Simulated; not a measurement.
Program: an electronic-structure code. Geometries: PBE0-D4/def2-TZVP. ΔE: electronic, gas phase. CBS: MP2 limit from def2 TZ/QZ plus the TZ coupled-cluster correction, frozen cores. Functionals use def2-TZVPP. For Br outer-core shells are correlated without core-valence functions, which leaves a few kJ/mol of doubt a bond. Scalar relativity is left out up to krypton. Each species was taken in one conformer, which may not be the lowest.

Consider the substitution at a C–C bond: `CC(F)C(=N)O` + HBr → `N=C(O)Br` + `CCF`.

```csv
level,ΔE (eV)
PBE-D4,0.43
PBE0-D4,0.51
ωB97M-V,0.56
B2PLYP,0.48
PBE0,0.48
HF/def2-TZVPP,0.60
SCS-MP2/def2-QZVPP,0.51
CCSD/CBS(def2),0.58
```

(1) What does CCSD(T)/CBS give? (Estimate.)

Largest T1 diagnostic among the species: 0.013.

## Answers

(1) The program gave: +0.56 eV. The listed levels differ from it by -0.13, -0.05, 0.00, -0.08, -0.08, 0.04, -0.05, 0.02 eV.

From PBE to PBE0 (25 % exact exchange), in def2-TZVPP and without D4, ΔE moves by +0.08 eV. In def2-TZVPP, CCSD(T) changes the Hartree–Fock value by −0.03 eV (the triples alone add −0.02 eV) and MP2 changes it by −0.08 eV. The D4 term adds +0.04 eV with B3LYP and +0.03 eV with PBE0; it sums over pairs of atoms, weighted by their polarisabilities, and B3LYP, whose exchange is more repulsive, gets the larger term.

B3LYP here is the variant with VWN-RPA as its local correlation; programs differ in this.

CCSD(T)/CBS has its own doubt, a few kJ/mol and more with outer-core shells, so smaller differences from it don't rank the levels.

Wall-clock times of runs on species here (2 to 12 atoms): PBE-D4/def2-TZVPP single point (4 runs), 0.55 to 2.8 s each on 2 to 4 threads; CCSD(T)/def2-QZVPP single point, 6.5 s on 2 threads; MP2/def2-QZVPP single point (3 runs), 10 to 32 s each on 2 to 4 threads; CCSD(T)/def2-TZVPP single point (4 runs), 0.89 s to 5.3 min each on 2 to 4 threads. They ran on various AMD EPYC and Arm Neoverse processors (where recorded). Some hosts were shared with other jobs. The program was a development build.
